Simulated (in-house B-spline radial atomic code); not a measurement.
Orbital energies and mean radii along the 34-electron series, configuration 1s2 2s2 2p6 3s2 3p6 3d10 4s2 4p1/2(2) 4p3/2(2). The effective charge is n√(-2ε), a non-relativistic measure. Computed with an all-electron radial atomic-structure program (B-spline basis): Dirac-Hartree-Fock, jj configuration that fills j = l - 1/2 first, finite nuclei.

For ions that NIST doesn't list, the configuration is carried over from the isoelectronic series.

| ion | Z | energy of 3d5/2 (Eh) | mean radius of 3d5/2 (bohr) | energy of 3d3/2 (Eh) | mean radius of 3d3/2 (bohr) | effective charge of 3d5/2 |
| --- | --- | --- | --- | --- | --- | --- |
| No68+ | 102 | -330.18 | 0.12056 | -341.51 | 0.11504 | 77.093 |
| Lr69+ | 103 | ? | ? | ? | ? | ? |
| Rf70+ | 104 | -347.59 | 0.11775 | -359.99 | 0.11214 | 79.099 |
| Db71+ | 105 | -356.46 | 0.1164 | -369.43 | 0.11074 | 80.102 |
| Sg72+ | 106 | ? | ? | ? | ? | ? |
| Bh73+ | 107 | -374.53 | 0.11378 | -388.69 | 0.10802 | 82.107 |
| Hs74+ | 108 | -383.73 | 0.11251 | -398.51 | 0.1067 | 83.11 |
| Mt75+ | 109 | -393.05 | 0.11127 | -408.47 | 0.10541 | 84.112 |
| Ds76+ | 110 | -402.47 | 0.11006 | -418.56 | 0.10414 | 85.114 |
| Rg77+ | 111 | ? | ? | ? | ? | ? |
| Cn78+ | 112 | -421.64 | 0.10771 | -439.14 | 0.10169 | 87.118 |
| Fl80+ | 114 | -441.25 | 0.10545 | -460.24 | 0.099332 | 89.121 |
| Mc81+ | 115 | -451.22 | 0.10436 | -471 | 0.098187 | 90.122 |
| Lv82+ | 116 | -461.3 | 0.10328 | -481.89 | 0.097063 | 91.123 |
| Ts83+ | 117 | -471.49 | 0.10223 | -492.91 | 0.095961 | 92.124 |
| Og84+ | 118 | -481.79 | 0.1012 | -504.07 | 0.094879 | 93.124 |

(1) Fill in the row of Lr69+.

(2) Fill in the row of Sg72+.

(3) Fill in the row of Rg77+.

(4) How does the screening of 3d5/2 change?

Results:

(1) energy of 3d5/2 (Eh): -338.83; mean radius of 3d5/2 (bohr): 0.11914; energy of 3d3/2 (Eh): -350.69; mean radius of 3d3/2 (bohr): 0.11357; effective charge of 3d5/2: 78.096.

(2) energy of 3d5/2 (Eh): -365.44; mean radius of 3d5/2 (bohr): 0.11508; energy of 3d3/2 (Eh): -378.99; mean radius of 3d3/2 (bohr): 0.10936; effective charge of 3d5/2: 81.105.

(3) energy of 3d5/2 (Eh): -412; mean radius of 3d5/2 (bohr): 0.10887; energy of 3d3/2 (Eh): -428.78; mean radius of 3d3/2 (bohr): 0.1029; effective charge of 3d5/2: 86.116.

(4) Z less the effective charge goes from 24.91 at Z = 102 to 24.88 at Z = 118.

Run times: 16 timed runs behind this took 0.3 to 0.66 s of wall time each (median 0.46 s), on one thread (processor not recorded).
